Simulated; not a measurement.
Values are calculated unless marked as measured or tabulated.
Neutral moscovium, 115 electrons, occupied as [Rn] 5f14 6d10 7s2 7p3 (a chosen configuration; the ground configuration is not known).

Code: a radial shooting solver on a logarithmic mesh with Libxc functionals. Model: scalar-relativistic Kohn-Sham, LDA (Slater exchange, Perdew-Wang correlation), spin-unpolarised, spherical densities, point nucleus.

Energy parts (eV):
part                       energy
total                 -1377782.12
kinetic                1922680.08
electron-nucleus      -3764911.40
Hartree                 483431.04
exchange-correlation    -18981.84

Orbitals (lengths in bohr, moments of r in powers of bohr):
orbital  occ.  eigenvalue (eV)   <1/r>      <r^4>       <r>
1s          2        -209037.9   209.2  5.039e-08  0.009183
2s          2        -43189.37   49.05  6.013e-06   0.03873
2p          6        -31400.99   32.55  8.060e-06   0.04014
3s          2        -11645.13   17.15  0.0002175    0.1018
3p          6        -8522.221   12.76  0.0003490    0.1132
3d         10        -6808.608   11.41  0.0002849    0.1048
4s          2        -3376.256   7.431   0.004057    0.2173
4p          6        -2370.931   5.817   0.007039    0.2481
4d         10        -1720.291   5.185   0.008585    0.2564
4f         14        -1129.623   4.816   0.007658    0.2426
5s          2        -905.7636   3.522    0.05725    0.4264
5p          6        -568.8670   2.799     0.1107    0.5005
5d         10        -329.1640   2.394     0.1864    0.5626
6s          2        -179.8233   1.624     0.9204    0.8553
5f         14        -111.7681   1.972     0.4028    0.6562
6p          6         -85.9763   1.231      2.402     1.077
6d         10         -21.7953  0.8812      9.954     1.471
7s          2         -19.1188  0.6329      32.52     2.036
7p          3          -4.4320  0.3846      256.7     3.269

The highest occupied level is 7p at -4.432 eV. Summed over all electrons, <r^2> = 95.56 bohr^2, which gives a Langevin (diamagnetic) susceptibility term of -75.7 x 10^-6 cm^3/mol. The density falls to 0.001 e/bohr^3 at r = 4.92 bohr.

Time and hardware: the run behind this took 0.22 s (wall time) on one thread (processor not recorded).
